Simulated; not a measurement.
Isomers of CH$_{6}$BClSn, relaxed with PBE0-D4/def2-TZVP; electronic energies, one conformer each and not always the lowest. Functionals use def2-TZVPP; CBS adds triple-zeta CCSD(T) − MP2 to the MP2 limit of def2-TZVPP and def2-QZVPP.

Elements past krypton have def2 core potentials. Outer-core shells of Sn are correlated without core-valence functions. Spin–orbit coupling is left out.

**Question.** Order them by energy at frozen-core CCSD(T)/CBS, lowest first. (Estimate.)
A. `C[BH][SnH2][Cl]`
B. `B[CH2][SnH2][Cl]`
C. `[BH2][SnH2][CH2]Cl`

**Answer.** B (0.0 kcal/mol), A (4.4 kcal/mol), C (49.3 kcal/mol).

**Question.** How do B3LYP, B2PLYP, PBE0-D4, ωB97M-V place them (kcal/mol, against `B[CH2][SnH2][Cl]`)? (An estimate is asked.)

**Answer.** The calculation gave: 
```json
{"isomer": "`[BH2][SnH2][CH2]Cl`", "B3LYP": "51.2", "B2PLYP": "50.8", "PBE0-D4": "47.1", "ωB97M-V": "49.2"}
{"isomer": "`C[BH][SnH2][Cl]`", "B3LYP": "2.2", "B2PLYP": "3.6", "PBE0-D4": "2.6", "ωB97M-V": "3.7"}
```

B3LYP here is the variant with VWN-RPA as its local correlation; programs differ in this.

Wall-clock times of runs on species here (10 atoms): PBE0-D4/def2-TZVPP single point (3 runs), 1.6 to 3.1 s each; CCSD(T)/def2-TZVPP single point (3 runs), 38 s to 2.7 min each. They ran on 4 threads of Arm Neoverse V1 or Intel Xeon 6975P-C. The hosts were shared with other jobs. The program was a development build.
